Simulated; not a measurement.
Input:

Input:
```yaml
crystal:
  periodic: [false, false, false]
  atoms:
    - {symbol: Y, position_ang: [-0.00000000, -0.00000000, -0.04795507]}
    - {symbol: H, position_ang: [0.00000000, 0.00000000, 1.87024792]}
basis:
  gaussian:
    orbitals: STO-3G
hamiltonian:
  xc: {name: PBE0}
```

Problem. What final total energy does it print?

Solution. -3299.21165 Eh (PBE0/STO-3G). The basis has 28 functions.
